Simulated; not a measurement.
Calculated with an electronic-structure code (gas phase, PBE0-D4/def2-TZVP geometries, no zero-point term in ΔE). CBS: MP2 limit from def2 TZ/QZ plus the TZ coupled-cluster correction, frozen cores. DFT in def2-TZVPP. HSE06 is defined as in plane-wave codes. For Ga outer-core shells are correlated without core-valence functions, which leaves a few kJ/mol of doubt a bond. Scalar relativity is left out up to krypton. Each species was taken in one conformer, which may not be the lowest.

`[AlH2][O][GaH][CH]=S` + `BBO` → `BB[O][AlH2]` + `[OH][GaH][CH]=S`  (ligand exchange at the Al–O bond)

| level | ΔE (kJ/mol) |
| --- | --- |
| r2SCANh-D4 | 14.4 |
| BLYP | 11.2 |
| HSE06 | 14.3 |
| CCSD(T)/def2-TZVPP | 18.8 |

Problem. What does CCSD(T)/CBS give? (An estimate is asked.)

Solution. The program gave: +15.4 kJ/mol. The listed levels differ from it by -1.0, -4.2, -1.1, 3.4 kJ/mol.

Largest T1 diagnostic among the species: 0.016.

Leaving LDA and LC-ωPBE aside and taking each functional with its dispersion term where it has one, the values, not all of them listed here, spread over 5.3 kJ/mol, from BLYP-D4 to PBE-QIDH. From BLYP to BHLYP (50 % exact exchange), in def2-TZVPP and without D4, ΔE moves by +3.8 kJ/mol.

CCSD(T)/CBS has its own doubt, a few kJ/mol and more with outer-core shells, so smaller differences from it don't rank the levels.

Wall times of runs on species here (7 to 9 atoms): BLYP-D4/def2-TZVPP single point (4 runs), 1.2 to 3.1 s each; PBE0-D4/def2-TZVP vibrational analysis (4 runs), 35 s to 2.8 min each. They ran on 2 to 4 threads of various Arm Neoverse and Intel Xeon processors. The hosts were shared, so the times are rough. The program was a development build.
